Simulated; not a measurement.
Values are calculated unless marked as measured or tabulated.
Hs+, configuration [Rn] 5f14 6d5 7s2. Level of theory: Dirac Kohn-Sham, PBE, spin-unpolarised, spherical densities, finite nucleus; open shells fill j = l - 1/2 first; Fermi nuclear charge, rms radius 5.97 fm (estimated from 0.836 A^(1/3) + 0.57 fm) (a radial shooting solver on a logarithmic mesh with Libxc functionals).

Spin-orbit splittings of the eigenvalues, e(l+1/2) - e(l-1/2), with zeta = 2 splitting/(2l+1) and mean radii in bohr:

\begin{tabular}{lrrrrr}
shell & occ. & splitting (eV) & zeta (eV) & <r> j=l-1/2 & <r> j=l+1/2 \\ \hline
2p & 6 & 8832 & 5888 & 0.03386 & 0.04655 \\
3p & 6 & 2117 & 1411 & 0.1056 & 0.1282 \\
3d & 10 & 378.3 & 151.3 & 0.1095 & 0.1158 \\
4p & 6 & 594.1 & 396.0 & 0.2404 & 0.2822 \\
4d & 10 & 99.61 & 39.85 & 0.2741 & 0.2855 \\
4f & 14 & 28.84 & 8.239 & 0.2655 & 0.2708 \\
5p & 6 & 164.6 & 109.7 & 0.4981 & 0.5824 \\
5d & 10 & 23.75 & 9.500 & 0.6225 & 0.6491 \\
5f & 14 & 4.487 & 1.282 & 0.7934 & 0.8141 \\
6p & 6 & 30.48 & 20.32 & 1.113 & 1.361 \\
6d & 5 & 2.089 & 0.8355 & 1.897 & 2.041 \\
7p & 0 & 2.697 & 1.798 & 3.211 & 4.018 \\
\end{tabular}

Timing: the run behind this needed 0.25 s (wall time) on one thread of Intel Xeon Platinum 8488C. The host was shared, so the time is rough.
